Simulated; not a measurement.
An input meant for BMe2(CCH) (C₄H₇B) (charge 0, singlet).

```yaml
crystal:
  periodic: [false, false, false]
  atoms:
    - {symbol: B, position_ang: [0.076477, 0.131835, -0.001425]}
    - {symbol: C, position_ang: [3.528873, 0.074265, -0.066248]}
    - {symbol: H, position_ang: [4.221002, -0.061426, 2.267548]}
    - {symbol: H, position_ang: [4.510811, 2.101640, -0.953213]}
    - {symbol: H, position_ang: [4.471352, -1.862994, -1.165168]}
    - {symbol: C, position_ang: [-1.683515, 3.102871, 0.044942]}
    - {symbol: H, position_ang: [-2.158957, 3.614295, -2.290964]}
    - {symbol: H, position_ang: [-0.403574, 4.968742, 0.906013]}
    - {symbol: H, position_ang: [-3.826373, 2.972441, 1.158533]}
    - {symbol: C, position_ang: [-1.617936, -2.785275, 0.017733]}
    - {symbol: C, position_ang: [-2.964896, -5.105302, 0.033994]}
    - {symbol: H, position_ang: [-4.153241, -7.151069, 0.048254]}
basis:
  gaussian: {orbitals: STO-3G}
hamiltonian: {xc: {name: HF}}
correlation: {method: ccsd_t}
scf: {lower_state_search: off}
```

```sh
$ dft run in.yaml --threads 4 --pin off --events-out ev --progress --plain --max-ram 3916MiB
```

Output, abridged:

```
Functional definition: HF
396 factors; integrals over basis functions are off by at most 2.0e-5 eV
mean field evaluation 1: about -4715.2045 eV, gradient 5.1e1 eV
mean field evaluation 2: about -4715.2874 eV, gradient 5.0e1 eV
mean field evaluation 4: about -4710.6023 eV, gradient 5.7e1 eV
mean field evaluation 8: about -4749.5364 eV, gradient 2.5e1 eV
mean field evaluation 16: about -4757.6497 eV, gradient 1.3e0 eV
mean field evaluation 32: about -4757.7467 eV, gradient 6.9e-3 eV
mean field -4757.74668519 eV, -174.8439657641 hartree, gradient 9.0e-6 eV, S^2 0.000000; 0 other end points of the search recorded, 0 dependent functions left out
5 core orbitals not correlated: weight in the atoms' cores, before any rotation towards them, 1.000 or more for the frozen orbitals, at most 0.000 for the correlated occupied ones
reference -4757.74668519 eV, -174.8439657641 hartree; 13, 13 occupied and 14, 14 virtual orbitals, 396 factors
second order -28.32351265 eV of doubles, -0.00000000 eV of singles
cycle   1  -15.38852903 eV  change    -6.0e0 eV  update   3.5e-1
cycle   2  -19.50049500 eV  change    -4.1e0 eV  update   2.8e-1
cycle   3  -22.40708893 eV  change    -2.9e0 eV  update   2.3e-1
cycle   4  -24.57494626 eV  change    -2.2e0 eV  update   2.0e-1
cycle   5  -26.30065067 eV  change    -1.7e0 eV  update   1.9e-1
cycle   6  -27.77950726 eV  change    -1.5e0 eV  update   2.0e-1
cycle   7  -29.15025244 eV  change    -1.4e0 eV  update   2.1e-1
cycle   8  -30.52416067 eV  change    -1.4e0 eV  update   2.3e-1
cycle   9  -32.00632335 eV  change    -1.5e0 eV  update   2.7e-1
cycle  10  -33.71501404 eV  change    -1.7e0 eV  update   3.2e-1
cycle  11  -35.80503121 eV  change    -2.1e0 eV  update   3.9e-1
cycle  12  -38.50297264 eV  change    -2.7e0 eV  update   5.0e-1
cycle  13  -41.35675532 eV  change    -2.9e0 eV  update   5.1e-1
cycle  14  -45.17609067 eV  change    -3.8e0 eV  update   6.6e-1
cycle  15  -50.47701228 eV  change    -5.3e0 eV  update   8.8e-1
cycle  16  0.00000000 eV  change     5.0e1 eV  update    1.2e0  0.01 s: diverged, restarted
cycle  17  -5.93978394 eV  change    -5.9e0 eV  update   2.9e-1
cycle  18  -10.54742110 eV  change    -4.6e0 eV  update   2.4e-1
[...]
cycle 275  -24.98648647 eV  change     1.5e0 eV  update   1.6e-2
cycle 276  -24.85780987 eV  change    1.3e-1 eV  update   1.7e-2
cycle 277  -24.68493840 eV  change    1.7e-1 eV  update   1.8e-2
cycle 278  -25.29049682 eV  change   -6.1e-1 eV  update   2.2e-2
cycle 279  -26.41550398 eV  change    -1.1e0 eV  update   1.7e-2
cycle 280  -25.82943770 eV  change    5.9e-1 eV  update   1.7e-2
cycle 281  -25.35531496 eV  change    4.7e-1 eV  update   1.8e-2
cycle 282  -26.09777798 eV  change   -7.4e-1 eV  update   1.7e-2
cycle 283  -25.25070344 eV  change    8.5e-1 eV  update   1.7e-2
cycle 284  -24.55393614 eV  change    7.0e-1 eV  update   1.8e-2
cycle 285  -24.86755866 eV  change   -3.1e-1 eV  update   1.7e-2
cycle 286  -24.64601286 eV  change    2.2e-1 eV  update   1.7e-2
cycle 287  -25.39542382 eV  change   -7.5e-1 eV  update   1.6e-2
cycle 288  -25.34566169 eV  change    5.0e-2 eV  update   1.7e-2
cycle 289  -24.36693681 eV  change    9.8e-1 eV  update   1.9e-2
cycle 290  -25.52994521 eV  change    -1.2e0 eV  update   2.1e-2
cycle 291  -25.53479351 eV  change   -4.8e-3 eV  update   1.7e-2
cycle 292  -24.74169939 eV  change    7.9e-1 eV  update   1.7e-2
cycle 293  -25.09583630 eV  change   -3.5e-1 eV  update   2.1e-2
cycle 294  -24.96521454 eV  change    1.3e-1 eV  update   1.7e-2
cycle 295  -25.26643279 eV  change   -3.0e-1 eV  update   1.8e-2
cycle 296  -26.68894474 eV  change    -1.4e0 eV  update   1.7e-2
cycle 297  -26.37003792 eV  change    3.2e-1 eV  update   1.6e-2
cycle 298  -25.97086350 eV  change    4.0e-1 eV  update   1.6e-2
cycle 299  -25.46819250 eV  change    5.0e-1 eV  update   1.8e-2
Error: not converged in 300 cycles: update norm 1.420e-2, energy change -2.850e-1 eV, smallest ratio of the change in the update to the step in singles and doubles: 7.2e-3
```

Something in this input is off. What?

The geometry is stretched to more than twice its size. No converged result was reached.

Time and hardware: the run behind this (12 atoms in its input) lasted 4 s of wall time on 4 threads of Arm Neoverse V1. The host was shared, so the time is rough. The program was a development build.
